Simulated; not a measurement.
A made-up structure of C2H2OSi, closed shell:

O1  (1.829, -2.678, 0.464)
C2  (1.101, -1.613, 0.282)
C3  (0.301, -0.443, 0.083)
Si4  (-0.734, 1.075, -0.187)
H5  (-0.818, 1.892, -1.626)
H6  (-1.679, 1.768, 0.984)
(Å)

It is relaxed with PBE-D4/def2-SVP and then PBE0-D4/def2-TZVP. Atoms count as bonded within 1.22 times the sum of their covalent radii (H–H: 0.88 Å). The end point is not checked to be a true minimum.

Problem. Does its bonding change? (A judgement: the text doesn't fix the answer.)

Solution. The calculation gives: No: no bond forms or breaks.

Where it ends: The first stage lowers the energy by 1.88 eV in 5 steps. It ends as C₂H₂OSi (O=C=C=[SiH2]):
O1  (1.634, -2.391, 0.414)
C2  (0.983, -1.440, 0.251)
C3  (0.269, -0.396, 0.074)
Si4  (-0.655, 0.960, -0.167)
H5  (-0.730, 1.689, -1.452)
H6  (-1.499, 1.578, 0.879)
(Å)

For scale, one of the runs: PBE0-D4/def2-TZVP relaxation, 142 basis functions, launched by `dft run in.yaml --threads 2 --pin off --events-out ev --progress --plain --max-ram 4352MiB`. The run took about 12 s on 2 CPU threads of an Arm Neoverse V1 (shared host).
